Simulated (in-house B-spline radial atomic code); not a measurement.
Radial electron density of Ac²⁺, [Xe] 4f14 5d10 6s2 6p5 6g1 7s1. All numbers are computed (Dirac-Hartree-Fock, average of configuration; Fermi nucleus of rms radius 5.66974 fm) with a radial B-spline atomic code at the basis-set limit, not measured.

Columns: r (bohr), 4πr²n(r) (electrons per bohr), bar.

```
 0.00038    4.793 #
0.000493    7.057 ##
0.000641    10.32 ###
0.000834    14.96 ####
 0.00108    21.29 #####
 0.00141    30.19 ########
 0.00183    41.71 ###########
 0.00238    56.45 ###############
 0.00309    74.04 ###################
 0.00402    93.69 ########################
 0.00522    112.8 #############################
 0.00679    128.1 #################################
 0.00882    135.4 ###################################
  0.0115    132.8 ##################################
  0.0149    124.1 ################################
  0.0194    119.2 ###############################
  0.0252    129.4 #################################
  0.0327    153.4 ########################################
  0.0425    170.6 ############################################
  0.0553    160.2 #########################################
  0.0719    138.8 ####################################
  0.0934    145.5 ######################################
   0.121    164.5 ##########################################
   0.158    139.2 ####################################
   0.205    100.5 ##########################
   0.267    109.7 ############################
   0.346    110.9 #############################
    0.45       68 ##################
   0.585    39.55 ##########
   0.761    32.73 ########
   0.989    21.38 ######
    1.29    11.39 ###
    1.67    7.003 ##
    2.17    3.587 #
    2.82    1.351 
    3.67    0.541 
    4.77   0.2074 
     6.2   0.0816 
    8.05  0.02874 
    10.5 0.004738 
    13.6  0.08438 
    17.7   0.0812 
      23  0.01487 
    29.9 0.0004555 
    38.8 1.651e-06 
    50.5 3.495e-10
```

On this grid the curve has 5 maxima, near 0.00882, 0.0425, 0.121, 0.346, 13.6 bohr.

The 6p1/2 radial function P(r) = rR(r), positive near the nucleus, with its small component Q(r) (sign convention: Q ≈ (P' + κP/r)/2c):

```json
{"r (bohr)": "0.000225", "P": "0.002054", "Q": "0.005922"}
{"r (bohr)": "0.00038", "P": "0.00343", "Q": "0.008825"}
{"r (bohr)": "0.000641", "P": "0.005553", "Q": "0.01297"}
{"r (bohr)": "0.00108", "P": "0.009033", "Q": "0.01876"}
{"r (bohr)": "0.00183", "P": "0.01514", "Q": "0.02665"}
{"r (bohr)": "0.00309", "P": "0.02609", "Q": "0.03639"}
{"r (bohr)": "0.00522", "P": "0.04596", "Q": "0.04663"}
{"r (bohr)": "0.00882", "P": "0.08004", "Q": "0.05316"}
{"r (bohr)": "0.0149", "P": "0.1283", "Q": "0.04794"}
{"r (bohr)": "0.0252", "P": "0.1626", "Q": "0.02267"}
{"r (bohr)": "0.0425", "P": "0.09806", "Q": "-0.01532"}
{"r (bohr)": "0.0719", "P": "-0.1222", "Q": "-0.02893"}
{"r (bohr)": "0.121", "P": "-0.2009", "Q": "0.004279"}
{"r (bohr)": "0.205", "P": "0.2091", "Q": "0.01829"}
{"r (bohr)": "0.346", "P": "0.1412", "Q": "-0.01153"}
{"r (bohr)": "0.585", "P": "-0.4872", "Q": "-0.004265"}
{"r (bohr)": "0.989", "P": "0.2444", "Q": "0.009315"}
{"r (bohr)": "1.67", "P": "0.8981", "Q": "0.00143"}
{"r (bohr)": "2.82", "P": "0.3462", "Q": "-0.001061"}
{"r (bohr)": "4.77", "P": "0.0225", "Q": "-0.0001076"}
```

Time and hardware: the run behind this took 2.2 s of wall time on one thread (processor not recorded).
